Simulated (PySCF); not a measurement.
# HfSi2H9NO4

The system: HfSi2H9NO4, a molecule; neutral, singlet. The structure, one conformer, was relaxed in the gas phase by PBE0-D3(BJ)/def2-SVP. No frequency run checks that it is a minimum.

SMILES: [OH][Hf]([OH])([OH])[O]N([SiH3])[SiH3]

```xyz
17

Si    0.833   -0.717    1.990
N     0.723   -0.149    0.299
Si    2.036   -0.493   -0.862
O     0.470    1.285    0.304
Hf   -1.303    0.645   -0.495
O    -2.190    2.341   -0.752
O    -1.113   -0.192   -2.234
O    -2.373   -0.387    0.757
H     0.892   -2.206    1.937
H     2.079   -0.186    2.619
H    -0.363   -0.241    2.729
H     1.690    0.119   -2.169
H     3.322    0.068   -0.352
H     2.136   -1.979   -0.961
H    -2.500    3.233   -0.884
H    -1.197   -0.478   -3.140
H    -3.151   -0.663    1.236
```
Atom numbers follow the order of the file, from 1.

Shieldings: GIAO PBE0/pcSseg-1, def2-SVP on Hf; none for Hf. Shifts are against computed references at the same level: H TMS (σ 31.27 ppm), Si TMS (σ 352.0 ppm). Core levels by delta-SCF with SCAN, pcX-2 on the ionised atom and pcseg-1 elsewhere (x2c-SVPall past Kr), spin-free X2C (2p3/2 is the spin-free 2p value less a third of a first-order spin-orbit splitting); from the vacuum level, for chosen atoms.

(1) Give the shieldings and core levels atom by atom.

(2) By CAM-B3LYP/def2-SVPD (TDDFT singlets, Tamm-Dancoff triplets, ionisation by delta-SCF), where does absorption start, and what does vertical ionisation take?

Results:

(1) 
```
      atoms          bonded to  σ (ppm)  δ (ppm)  core level (eV)
        Si1          1 N + 3 H    389.1    -37.1     2p3/2 107.15
         N2  1 Hf + 1 O + 2 Si    172.6        -        1s 405.36
        Si3          1 N + 3 H    389.7    -37.7     2p3/2 107.15
         O4         1 Hf + 1 N     29.6        -        1s 537.21
         O6         1 Hf + 1 H    185.5        -        1s 537.29
         O7         1 Hf + 1 H    174.9        -                -
         O8         1 Hf + 1 H    169.9        -                -
 H9 H10 H11               1 Si    26.58     4.69                -
H12 H13 H14               1 Si    26.60     4.67                -
        H15                1 O    29.16     2.11                -
        H16                1 O    28.86     2.40                -
        H17                1 O    28.55     2.72                -
```

Values are those of this one static structure, with the three H of a rotating XH3 group averaged; atoms that internal rotation interchanges would show their mean in an NMR spectrum.

(2) The lowest singlet lies at 6.42 eV (f 0.008), the strongest of the first 6 at 7.05 eV (f 0.024), the lowest triplet at 5.76 eV; vertical ionisation takes 9.31 eV.

Shieldings and excitations lack spin-orbit coupling, which matters at and next to atoms heavier than Zn. Atoms past Kr carry effective core potentials, except in core-level runs.

The 3 runs behind this took 12 min in all, one thread each of Arm Neoverse N1 on a shared host, launched as `OMP_NUM_THREADS=1 python cluster_run.py task.json out`.
